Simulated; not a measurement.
Reactions of C₂H₈GaNSi (`C=[CH][Ga]([NH2])[SiH3]`).

Computed with an electronic-structure code on PBE0-D4/def2-TZVP structures; ΔE is electronic, products minus reactants. CBS: MP2 limit from def2 TZ/QZ plus the TZ coupled-cluster correction, frozen cores. This one scheme is used for every species, atoms too. Functionals use def2-TZVPP. No spin–orbit coupling; open shells (•) take unrestricted orbitals. Spin–orbit coupling would lower the free atoms: a little for C, Si; clearly for Ga. For Ga, Se outer-core shells are correlated without core-valence functions, so the limit isn't a true one: a few kJ/mol of doubt a bond, and 10 to 20 or more in all where bonds break to atoms. Scalar relativity is left out up to krypton. One conformer a species, not always the lowest.

| reaction | B2PLYP (kJ/mol) | r2SCAN-D4 (kJ/mol) |
| --- | --- | --- |
| `C=[CH][Ga]([NH2])[SiH3]` → `C[N]1C[SiH2][GaH]1` | 54 | 40 |
| `C=[CH][Ga]([NH2])[SiH3]` + H₂ → `[NH2][GaH][SiH3]` + `C=C` | -27 | -22 |
| `C=[CH][Ga]([NH2])[SiH3]` + `OC[SeH]` → `C=C[Se]CO` + `[NH2][GaH][SiH3]` | 26 | 22 |
| `C=[CH][Ga]([NH2])[SiH3]` → 2 C• + Ga• + 8 H• + N• + Si• | 4385 | 4436 |
| `C=[CH][Ga]([NH2])[SiH3]` → `[SiH3][CH2][Ga]1[CH2][NH]1` | 151 | 141 |
| `C=[CH][Ga]([NH2])[SiH3]` + CH₃NH₂ → `C=CNC` + `[NH2][GaH][SiH3]` | 22 | 14 |
| `C=[CH][Ga]([NH2])[SiH3]` + `C#C` → `C#[C][Ga]([NH2])[SiH3]` + `C=C` | -49 | -47 |

**Question.** Give the CCSD(T)/CBS values in the same order. (An estimate is asked.)

**Answer.** The program gave: 55, -18, 30, 4448, 146, 34, -45 kJ/mol.

Largest T1 diagnostic: 0.017, for `C[N]1C[SiH2][GaH]1`.

Wall-clock times of runs on species here (2 to 13 atoms): PBE0-D4/def2-TZVPP single point (12 runs), 0.05 to 9.5 s each on 2 to 4 threads, plus one NVIDIA H100 GPU for 3 of the runs; PBE0-D4/def2-TZVP vibrational analysis (9 runs), 0.15 s to 8.1 min each on 2 to 4 threads, plus one NVIDIA H100 GPU for one of the runs. They ran on AMD EPYC 7R13 or Arm Neoverse V2 (where recorded). Some hosts and some GPUs were shared with other jobs. The program was a development build.
